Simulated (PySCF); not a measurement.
Consider `CC1COC(=O)OC1` (C5H8O3). Non-hydrogen atoms are numbered in `[CH3:1][CH:2]1[CH2:3][O:4][C:5](=[O:6])[O:7][CH2:8]1`.

Computed at ωB97X-D3(BJ)/ma-def2-SVP // PBE0-D3(BJ)/def2-SVPD with PySCF (density fitting, grid level 2). Zero-point and thermal terms (298.15 K, 1 bar) come from unscaled GFN2-xTB harmonic frequencies, with soft modes damped to free rotors in the entropy. These were taken at the GFN2-xTB minima.

Problem. What are the vertical and the adiabatic ionisation energy for forming the radical cation?

Solution. 10.87 eV vertical and 9.93 eV adiabatic, the latter with zero-point energy.

Problem. Where does the unpaired spin of the relaxed radical cation sit?

Solution. O6 (carboxyl C=O oxygen) 0.99 (intrinsic atomic orbital populations).

Problem. How far is −ε(HOMO) from the vertical value by ΔSCF?

Solution. −ε(HOMO) = 10.94 eV, which is 0.06 eV above the ΔSCF value.

Note: ma-def2-SVP is a small basis, whose errors can reach tens of kJ/mol.

Differences come from unrounded values, so a last digit can differ from that of the printed terms.

A run of the PySCF calculation behind this (16 atoms in its input) took 12 min of wall time on one thread of Intel Xeon 6975P-C, with a peak memory of 0.79 GiB. The host was shared with other jobs, which can slow a run.
